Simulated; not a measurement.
`[CH3][SnH]([F])[I]` + `C#CCCC` → `C#[C][SnH]([CH3])[F]` + `CCCI`  (formal exchange of groups at the Sn–I bond)

Program: an electronic-structure code. Geometries: PBE0-D4/def2-TZVP. ΔE: electronic, gas phase. CCSD(T)/CBS adds triple-zeta CCSD(T) − MP2 to the extrapolated MP2 energy (def2 sets, frozen cores). DFT in def2-TZVPP. Elements past krypton have def2 core potentials. For I, Sn outer-core shells are correlated without core-valence functions, which leaves a few kJ/mol of doubt a bond. One conformer a species, not always the lowest.

`[CH3][SnH]([F])[I]`:

```xyz
8

C     0.418    0.978    0.597
Sn   -0.143   -0.687   -0.586
F    -1.643   -0.083   -1.628
I    -1.091   -2.651    0.953
H     1.235    0.699    1.261
H     0.729    1.794   -0.055
H    -0.446    1.284    1.186
H     0.941   -1.333   -1.728
```

`C#CCCC`:

```xyz
13

C    -2.361    1.114    1.516
C    -1.455    0.433    1.120
C    -0.352   -0.367    0.617
C     0.368    0.278   -0.568
C     1.514   -0.579   -1.072
H    -3.166    1.712    1.872
H    -0.729   -1.353    0.325
H     0.363   -0.542    1.429
H     0.735    1.263   -0.265
H    -0.356    0.453   -1.368
H     2.019   -0.107   -1.917
H     2.260   -0.744   -0.289
H     1.160   -1.560   -1.402
```

`C#[C][SnH]([CH3])[F]`:

```xyz
10

C     2.403   -0.715   -1.369
C     1.252   -0.538   -1.053
Sn   -0.712   -0.168   -0.486
C    -0.811    0.812    1.388
F    -1.469   -1.912   -0.185
H     3.418   -0.884   -1.650
H    -1.605    0.478   -1.780
H    -0.368    1.805    1.315
H    -1.850    0.899    1.702
H    -0.257    0.223    2.119
```

`CCCI`:

Z-matrix (Å, degrees):
```
C
C 1 1.517
H 1 1.092 2 110.9
H 1 1.092 2 111.1 3 120.1
H 1 1.094 2 111.1 3 -119.9
C 2 1.510 1 114.5 3 177.2
H 2 1.094 1 110.4 3 -58.7
H 2 1.098 1 109.5 3 57.9
I 6 2.153 2 113.1 1 65.9
H 6 1.089 2 112.4 1 -52.5
H 6 1.087 2 112.4 1 -176.4
```

CCSD(T)/CBS gives +27.8 kcal/mol.

**Question.** Another level gave +25.2 kcal/mol. Which?
A. HF/def2-TZVPP
B. CCSD(T)/def2-TZVPP
C. B2PLYP/def2-TZVPP
D. r2SCAN-D4/def2-TZVPP

**Answer.** B. CCSD(T)/def2-TZVPP 25.2, r2SCAN-D4 31.0, B2PLYP 29.0, HF/def2-TZVPP 32.6 kcal/mol.

Largest T1 diagnostic among the species: 0.013.

The D4 term adds −0.7 kcal/mol with B3LYP and −0.3 kcal/mol with PBE0; it sums over pairs of atoms, weighted by their polarisabilities, and B3LYP, whose exchange is more repulsive, gets the larger term. In def2-TZVPP, CCSD(T) changes the Hartree–Fock value by −7.3 kcal/mol (the triples alone add −1.1 kcal/mol) and MP2 changes it by −6.4 kcal/mol.

CCSD(T)/CBS has its own doubt, a few kJ/mol and more with outer-core shells, so smaller differences from it don't rank the levels.

B3LYP here is the variant with VWN-RPA as its local correlation; programs differ in this.

Wall times of runs on species here (8 to 13 atoms): PBE0-D4/def2-TZVPP single point (4 runs), 1.9 to 2.7 s each; r2SCAN-D4/def2-TZVPP single point (4 runs), 2.6 to 4.6 s each; PBE0-D4/def2-TZVP relaxation (4 runs), 16 to 20 s each; PBE0-D4/def2-TZVP vibrational analysis (3 runs), 81 s to 2.6 min each; CCSD(T)/def2-TZVPP single point (4 runs), 1.9 to 3 min each. They ran on 4 threads of various Arm Neoverse and Intel Xeon processors (where recorded). Some hosts were shared, so the times are rough. The program was a development build.
